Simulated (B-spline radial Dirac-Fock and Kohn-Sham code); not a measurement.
## Form factor and incoherent scattering function of Md⁸⁷⁺

System: mendelevium as Md⁸⁷⁺, configuration [Ne] 3s2 3p2.

Method: Dirac-Fock orbitals of the configuration average with a finite nucleus. Computed with a radial B-spline solver. f₀ is the Fourier transform of the spherical electron density, S the Waller-Hartree incoherent function, and s = sin θ/λ.

```tsv
s (Å⁻¹)	f₀	S
0	14.000	0.000
0.05	13.998	0.002
0.1	13.993	0.009
0.15	13.985	0.020
0.2	13.974	0.035
0.25	13.959	0.055
0.3	13.941	0.079
0.35	13.920	0.108
0.4	13.895	0.140
0.45	13.868	0.177
0.5	13.837	0.217
0.6	13.766	0.310
0.7	13.684	0.418
0.8	13.590	0.539
0.9	13.485	0.674
1	13.370	0.820
1.1	13.244	0.977
1.2	13.110	1.143
1.4	12.816	1.497
1.6	12.494	1.874
1.8	12.148	2.264
2	11.786	2.657
2.5	10.842	3.615
3	9.905	4.484
3.5	9.029	5.238
4	8.247	5.889
5	6.982	6.969
6	6.036	7.874
```

f₀ starts at the number of electrons, 14, and has fallen to half at s ≈ 4.99 Å⁻¹. The sum of ⟨r²⟩ over the electrons is 0.08952 bohr².
